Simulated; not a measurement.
`[CH3][Sn]([CH3])([CH3])[Cl]` + HCl → `[CH3][Sn]([CH3])([Cl])[Cl]` + CH₄ at 700 K and 1 bar (ligand exchange at the Sn–C bond).

Isolated molecules relaxed with PBE0-D4/def2-TZVP; ΔE leaves out vibrations. CCSD(T)/CBS adds triple-zeta CCSD(T) − MP2 to the extrapolated MP2 energy (def2 sets, frozen cores). This one scheme is used for every species. Elements past krypton have def2 core potentials. For Sn outer-core shells are correlated without core-valence functions, which leaves a few kJ/mol of doubt a bond.

```
                      species  CCSD(T)/CBS energy (Eh)  H − E (kJ/mol)  S (J/(mol·K))
`[CH3][Sn]([CH3])([CH3])[Cl]`               -793.45280           389.5          566.9
                          HCl               -460.38127            38.4          211.8
 `[CH3][Sn]([CH3])([Cl])[Cl]`              -1213.41687           285.9          538.4
                          CH₄                -40.46206           145.9          224.0
```

H − E and S are ideal-gas, rigid-rotor, harmonic terms from PBE0-D4/def2-TZVP. 1 Eh = 2625.50 kJ/mol, R = 8.31446 J/(mol·K).

By hand: ΔE, ΔH, ΔS and ΔG.

ΔE = (-1213.41687) + (-40.46206) − (-793.45280) − (-460.38127) = -0.04486 Eh = -117.8 kJ/mol. Δ(H − E) = 285.9 + 145.9 − 389.5 − 38.4 = 3.9, so ΔH = -113.9 kJ/mol. ΔS = 538.4 + 224.0 − 566.9 − 211.8 = -16.3 J/(mol·K). ΔG = -113.9 − 700 × (-16.3)/1000 = -102.5 kJ/mol.

By hand: the equilibrium constant, and the temperature at which ΔG would vanish if ΔH and ΔS stayed fixed.

log₁₀ K = −ΔG/(RT ln 10) = 7.6. ΔG = 0 at ΔH/ΔS = 6988 K, far beyond where these terms or the molecules hold.

ΔH outweighs TΔS. A doubt of 5 kJ/mol in ΔE shifts log₁₀ K by 0.4 here. These are equilibria of isolated gas molecules and say nothing of rates. Largest T1 diagnostic: 0.010 (customary marks: 0.02 for closed shells, 0.045 for open ones).

Wall-clock times of runs on species here (2 to 14 atoms): PBE0-D4/def2-TZVP relaxation (4 runs), 0.65 to 26 s each on 2 threads, plus one NVIDIA H100 GPU for 2 of the runs; PBE0-D4/def2-TZVP vibrational analysis (4 runs), 1.5 s to 2.7 min each on 2 threads, plus one NVIDIA H100 GPU for 2 of the runs. The processor was AMD EPYC 7R13 (where recorded). Some hosts and some GPUs were shared, so the times are rough. The program was a development build.
